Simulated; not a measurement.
Au(CO)(OMe) (C₂H₃AuO₂). Total charge 0; triplet. Geometry r2SCAN-D4/def2-SVP, that of the neutral singlet; atoms count from 1.

```xyz
8

Au    1.069   -0.578    0.452
C     2.747   -1.319    0.107
O     3.763   -1.754   -0.190
O    -0.665    0.178    0.840
C    -1.530    0.742   -0.108
H    -1.105    1.639   -0.602
H    -2.455    1.059    0.407
H    -1.824    0.032   -0.906
```

In the def2 sets Au takes a core potential; there is no spin–orbit coupling. At PBE0-D4/def2-TZVP a singlet of charge 0 lies 3.92 eV below the triplet at the same geometry.

(1) Estimate the Mulliken populations from the PBE0/def2-TZVP orbitals of the program.

(2) Where does the spin sit?

(3) And the Mayer bond orders between bonded heavy atoms (over 0.3)?

Results:

(1) 
```
atom  charge (e)  spin (α − β)  d electrons
 Au1        0.16          0.47         9.27
  C2       -0.13          0.51            –
  O3       -0.12          0.22            –
  O4       -0.22          0.72            –
  C5       -0.21         -0.04            –
  H6        0.19          0.07            –
  H7        0.15          0.00            –
  H8        0.18          0.05            –
```
Mulliken values and Mayer orders depend strongly on the basis.

(2) Summed by element: Au 0.47, C 0.47, O 0.94, H 0.12, of 2 unpaired in all. Largest on single atoms: O4 0.72, C2 0.51, Au1 0.47.

(3) Au1–C2 1.36 (1.87 Å); Au1–O4 0.72 (1.93 Å); C2–O3 2.19 (1.14 Å); O4–C5 1.00 (1.40 Å).
